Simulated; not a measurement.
Reactions of `F[SiH2][SiH]1C[SiH2]1`.

Computed with an electronic-structure code on PBE0-D4/def2-TZVP structures; ΔE is electronic, products minus reactants. CCSD(T)/CBS is the MP2 limit (def2-TZVPP, def2-QZVPP) plus CCSD(T) − MP2 in def2-TZVPP, frozen cores. This one scheme is used for every species. Functionals use def2-TZVPP. For Se outer-core shells are correlated without core-valence functions, which leaves a few kJ/mol of doubt a bond. Scalar relativity is left out up to krypton. Each species was taken in one conformer, which may not be the lowest.

```csv
reaction,PBE-D4 (kcal/mol),HF/CBS(def2) (kcal/mol),r2SCAN-D4 (kcal/mol),B2PLYP (kcal/mol)
`F[SiH2][SiH]1C[SiH2]1` + HCl → `Cl[SiH]1C[SiH2]1` + `F[SiH3]`,-15.6,-25.3,-18.7,-20.7
`F[SiH2][SiH]1C[SiH2]1` + NH₃ → `N[SiH]1C[SiH2]1` + `F[SiH3]`,-2.8,-13.3,-6.0,-8.7
`F[SiH2][SiH]1C[SiH2]1` → `C1[SiH2][SiH2]1` + `F[SiH]`,52.2,44.8,55.5,48.0
`F[SiH2][SiH]1C[SiH2]1` + `OC[SeH]` → `F[SiH2]OC[SeH]` + `C1[SiH2][SiH2]1`,-18.8,-30.2,-23.3,-25.5
`F[SiH2][SiH]1C[SiH2]1` + `C#CO` → `C#CO[SiH2]F` + `C1[SiH2][SiH2]1`,-17.3,-30.5,-22.1,-25.0
```

(1) Give the CCSD(T)/CBS values in the same order. (An estimate is asked.)

Largest T1 diagnostic: 0.015, for `F[SiH]`.

## Answers

(1) The program gave: -19.4, -7.1, 50.4, -24.9, -23.7 kcal/mol.

Wall times of runs on species here (2 to 12 atoms): PBE-D4/def2-TZVPP single point (12 runs), 0.25 to 14 s each; PBE0-D4/def2-TZVP vibrational analysis (11 runs), 1.5 s to 4.3 min each. They ran on 2 to 4 threads of various AMD EPYC, Arm Neoverse and Intel Xeon processors (where recorded). Some hosts were shared, so the times are rough. The program was a development build.
